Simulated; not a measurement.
Cost and result for the atomization energy of CH9FN2Si2 (`C[Si@@H](N)[Si@H](N)F`) (15 atoms, 14 bonds).

Z-matrix (Å, degrees):
```
C
Si 1 1.869
H 1 1.094 2 111.0
H 1 1.093 2 110.6 3 119.3
H 1 1.092 2 110.7 3 -120.6
N 2 1.737 1 108.0 3 60.8
Si 2 2.343 1 111.4 3 174.3
H 2 1.498 1 108.0 3 -63.6
H 6 1.009 2 118.1 1 177.3
H 6 1.010 2 118.3 1 -46.7
N 7 1.702 2 105.2 1 -64.8
F 7 1.617 2 108.5 1 173.3
H 7 1.486 2 117.7 1 55.0
H 11 1.006 7 123.5 2 168.4
H 11 1.007 7 119.9 2 -36.3
```

The species carries charge 0 and has multiplicity 1. All single points use the PBE0-D4/def2-TZVP geometry. It is one conformer, not always the lowest. Program: an electronic-structure code. All runs use 2 threads of an AMD EPYC 7R13 on a shared host and a share of an NVIDIA H100 80 GB. Times are those of one run each, without the atoms' runs, and a repeat can differ threefold. Electronic energies, without spin–orbit coupling; frozen cores. CCSD(T)/CBS adds CCSD(T) − MP2 in def2-TZVPP to the MP2 limit, and its time is that of the two runs behind it. T1 = 0.011. B3LYP takes the VWN-RPA correlation (the form of Gaussian; ORCA's B3LYP/G).

CCSD(T)/CBS is a level of theory with its own doubt, some kJ/mol a heavy atom from the limit and from the frozen cores, so smaller differences don't rank the functionals.

```csv
level,functions,wall time,atomization (kJ/mol),difference from CCSD(T)/CBS,per bond
PBE0-D4/def2-TZVPP,334,2 s,5364.0,-38.6,-2.8
PBE-D4/def2-TZVPP (with forces),334,2.1 s,5446.9,44.3,3.2
r2SCAN-D4/def2-TZVPP (with forces),334,2.3 s,5375.5,-27.1,-1.9
B3LYP-D4/def2-TZVPP (with forces),334,2.3 s,5402.1,-0.5,0.0
B2PLYP/def2-TZVPP,334,2.5 s,5330.6,-72.0,-5.1
ωB97X-V/def2-TZVPP,334,2.7 s,5424.9,22.3,1.6
ωB97M-V/def2-TZVPP (with forces),334,3.5 s,5411.6,9.0,0.6
MP2/def2-QZVPP,638,3.7 s,5392.9,-9.7,-0.7
CCSD(T)/def2-TZVPP,334,6 s,5237.4,-165.2,-11.8
CCSD(T)/CBS(def2),–,9.7 s,5402.6,0.0,0.0
```

The D4 term adds +55.6 kJ/mol with B3LYP and +29.8 kJ/mol with PBE0; it sums over pairs of atoms, weighted by their polarisabilities, and B3LYP, whose exchange is more repulsive, gets the larger term. From PBE to PBE0 (25 % exact exchange), in def2-TZVPP and without D4, the atomization energy moves by −78.0 kJ/mol: exact exchange takes away binding that semilocal exchange gives to molecules. In def2-TZVPP, CCSD(T) changes the Hartree–Fock value by +1350.0 kJ/mol (the triples alone add +69.0 kJ/mol) and MP2 changes it by +1406.2 kJ/mol; breaking electron pairs costs correlation energy, which Hartree–Fock lacks.
